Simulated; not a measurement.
The gradient vanishes at this geometry of H5O2Si2 (charge -1).

```xyz
9

O      0.2620     0.0404    -0.9452
Si    -0.7551     0.0022     0.2956
O     -2.2562    -0.4844    -0.2637
Si     1.9973     0.4084    -0.7942
H     -0.3344    -0.9574     1.3617
H     -1.0086     1.3261     0.9370
H     -2.1750    -0.9233    -1.1130
H      1.8940     1.2687     0.4993
H      2.4110    -0.8472     0.0176
```
Charge -1, spin multiplicity 1.

Question: Minimum or saddle, according to PBE0/def2-TZVPD, restricted?

Answer: Minimum. Modes (cm⁻¹): 60, 85, 98, 133, 273, 581 (the lowest ones). Another start of this set ends 75.4 kJ/mol lower at this level ([O-][SiH2]O[SiH3]; Cs).
